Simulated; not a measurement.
Two members of one family (Series CdX2), computed with an electronic-structure code in the gas phase; def2 core potentials for Cd, no spin–orbit coupling. The two geometries come from different levels. Binding counts from free atoms in the multiplicity of their measured ground term, without zero-point energy. A dash marks a value that wasn't run or was left out as unsound. The structures are stationary points that may keep the symmetry of their start.

First: Cd(vinyl)2 (singlet, charge 0, PBE0-D4/def2-SVP geometry).

```xyz
11

Cd    0.3619    0.1183   -0.3035
C    -1.0197    0.2559   -1.8741
C    -2.0533   -0.5805   -2.0452
H    -0.9150    1.0599   -2.6167
H    -2.2619   -1.4200   -1.3705
H    -2.7581   -0.4726   -2.8808
C     1.7247   -0.0219    1.2821
C     1.4717    0.3867    2.5327
H     2.7171   -0.4599    1.1041
H     0.5185    0.8398    2.8331
H     2.2140    0.2943    3.3388
```

```csv
level,HOMO (eV),LUMO (eV),gap (eV),vertical IE (eV),vertical triplet (eV),binding per atom (eV)
PBE-D4/def2-SVP,-5.91,-1.43,4.48,–,–,3.99
PBE-D4/def2-TZVP,-5.99,-1.55,4.44,8.68,4.22,3.96
r2SCANh-D4/def2-TZVP,-6.62,-1.02,5.60,–,–,3.85
PBE0-D4/def2-TZVP,-7.13,-0.72,6.41,8.92,4.05,3.89
LC-ωPBE/def2-TZVP,-9.74,1.25,10.99,–,–,3.87
```

Metal–donor distances: 2 × C 2.10 Å.

Second: Cd(OMe)2 (singlet, charge 0, B3LYP-D4/def2-SVP geometry).

```tsv
atom	x (Å)	y (Å)	z (Å)
Cd1	0.0034	0.0028	0.0024
O2	-1.4097	1.3166	0.4310
C3	-2.2744	1.1912	1.5256
H4	-2.9031	0.2753	1.5011
H5	-2.9722	2.0516	1.5239
H6	-1.7590	1.2044	2.5103
O7	1.4164	-1.3099	-0.4254
C8	2.2736	-1.1918	-1.5262
H9	1.7512	-1.1973	-2.5064
H10	2.9619	-2.0598	-1.5317
H11	2.9119	-0.2830	-1.5044
```

Estimate how these quantities change from the first to the second (second minus first).


```
               level  Δ HOMO (eV)  Δ LUMO (eV)  Δ gap (eV)  Δ vertical IE (eV)  Δ vertical triplet (eV)  Δ binding per atom (eV)
     PBE-D4/def2-SVP         0.63        -0.80       -1.42                   –                        –                    -0.38
    PBE-D4/def2-TZVP         0.46        -0.87       -1.32               -0.27                    -1.07                    -0.39
r2SCANh-D4/def2-TZVP         0.23        -0.83       -1.06                   –                        –                    -0.38
   PBE0-D4/def2-TZVP         0.09        -0.80       -0.88               -0.02                    -0.38                    -0.41
   LC-ωPBE/def2-TZVP        -0.03        -0.54       -0.51                   –                        –                    -0.37
```

Metal–donor distances: 2 × O 1.98 Å.

Wall-clock times with 11 atoms in the input: PBE-D4/def2-SVP single point (2 runs), 0.95 to 1 s each; LC-wPBE/def2-TZVP single point (2 runs), 2.1 s each; PBE-D4/def2-TZVP single point (6 runs), 1.6 to 7.5 s each; r2SCANh-D4/def2-TZVP single point (2 runs), 3.7 to 5.5 s each; B3LYP-D4/def2-SVP relaxation, 6 s; PBE0-D4/def2-TZVP single point (6 runs), 2.2 to 9 s each; PBE0-D4/def2-SVP relaxation, 36 s. They ran on 4 threads of Arm Neoverse V1. Launch command: `dft run in.yaml --threads 4 --pin off --events-out ev --progress --plain --max-ram 3916MiB`. Each time covers all that its run computed. The hosts were shared, so the times are rough. The program was a development build.
